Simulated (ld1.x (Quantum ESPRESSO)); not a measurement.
**Configuration tests for Am (PAW)**

- Element: americium (Am)
- Generator: ld1.x (Quantum ESPRESSO) 7.5
- Type: PAW
- Functional: LDA (PZ)
- Relativity: scalar-relativistic
- Frozen core: [Xe] 4f14 5d10 5f7
- Valence charge: 10
- Reference configuration: 6s2 6p6 6d0 7s2 7p0
- Partial waves: 6s (bound): rcut 1.80, rcutus 2.35 bohr; 7s (bound): rcut 1.80, rcutus 2.35 bohr; 6p (bound): rcut 2.45, rcutus 2.70 bohr; 7p (bound, empty): rcut 2.45, rcutus 2.70 bohr; 6d (bound, empty): rcut 3.10, rcutus 4.05 bohr; 6d channel at 2.05 Ry: rcut 3.10, rcutus 4.05 bohr
- Local potential: all-electron potential smoothed inside 2.20 bohr (lloc = -1)
- Core correction: a·sin(br)/r model core, default radius (ld1.x builds one for every PAW set, though the input has nlcc=.false.)
- Augmentation charge: BESSEL, radius 1.80 bohr

Energies are relative to the spin-unpolarised reference configuration 6s2 6p6 6d0 7s2 7p0; without spin polarisation the order of configurations can differ from experiment.

Its overlap operator is not positive definite in a basis up to 400 Ry (lowest eigenvalue p -0.07), so the file is unfit for use: the generalised eigenproblem breaks down once the basis is large enough, and its test numbers describe a broken file.

```
valence configuration  charge  ΔE all-electron (eV)  error AE − PS (meV)
  6s2 6p6 6d0 7s1 7p0      +1                 6.646                  -32
  6s2 6p6 6d0 7s0 7p0      +2                18.786                 -233
6s2 6p6 6d0 7s1.5 7p0    +0.5                 2.664                 -8.0
  6s2 6p6 6d0 7s0 7p2       0                 6.680                  -48
  6s2 6p6 6d0 7s0 7p1      +1                10.799                  -91
  6s2 6p6 6d1 7s0 7p0      +1                 9.055                 +0.3
  6s2 6p6 6d1 7s1 7p0       0                 2.749                 -5.6
```

The ghost test of this file was not conclusive.

The run behind this took 6.3 s on one thread (processor not recorded).
